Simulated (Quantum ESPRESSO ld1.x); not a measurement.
U33+, configuration [Kr] 4d10 4f13.

Calculated with ld1.x of Quantum ESPRESSO 7.5: scalar-relativistic Kohn-Sham, LDA (Slater exchange, Perdew-Zunger correlation), spin-polarised, spherical densities, point nucleus; open shells are filled with parallel spins first.

Energy parts (eV):
total: -746662.5
kinetic: 881127.3
electron-nucleus: -1830406.5
Hartree: 213985.8
exchange-correlation: -11369.1

Orbitals (lengths in bohr, moments of r in powers of bohr; <r^-3> diverges for s and p1/2; r(90%) holds 90 % of the orbital's charge):
orbital	occ.	eigenvalue (eV)	<r^-3>	r(90%)	<1/r>
1s up	1	-117075	-	0.0253	123.0
1s down	1	-117075	-	0.0253	123.0
2s up	1	-22727.8	-	0.0895	28.97
2s down	1	-22727.7	-	0.0895	28.97
2p up	3	-19052.7	47550	0.0873	24.16
2p down	3	-19052.6	47550	0.0873	24.16
3s up	1	-6483.58	-	0.217	10.69
3s down	1	-6482.34	-	0.217	10.69
3p up	3	-5462.78	11580	0.227	9.339
3p down	3	-5461.48	11590	0.227	9.340
3d up	5	-4582.95	1289	0.213	8.670
3d down	5	-4581.91	1290	0.213	8.671
4s up	1	-2360.27	-	0.451	4.729
4s down	1	-2358.49	-	0.451	4.728
4p up	3	-2020.66	3170	0.487	4.179
4p down	3	-2019.00	3167	0.487	4.178
4d up	5	-1682.88	327.7	0.510	3.809
4d down	5	-1681.25	327.4	0.511	3.808
4f up	7	-1329.58	75.93	0.510	3.508
4f down	6	-1327.75	75.87	0.510	3.506
5s up	0	-1165.68	-	0.831	2.404
5s down	0	-1164.85	-	0.831	2.403
5p up	0	-1036.28	1084	0.897	2.177
5p down	0	-1035.56	1083	0.898	2.176

The highest occupied level is 4f down at -1327.8 eV. For comparison, the ionisation energy in NIST's Atomic Spectra Database is 1290 eV (theoretical). In exact Kohn-Sham theory the highest level is minus the ionisation energy; the functional's error, spin-orbit coupling or QED terms that a run lacks, the filling of open shells and the uncertainty of a tabulated value can all part the two. Spin moment in Bohr magnetons: 1.

Beside tabulated values, note that scalar-relativistic runs lack spin-orbit coupling.

Timing: the run behind this took 0.81 s on one thread (processor not recorded).
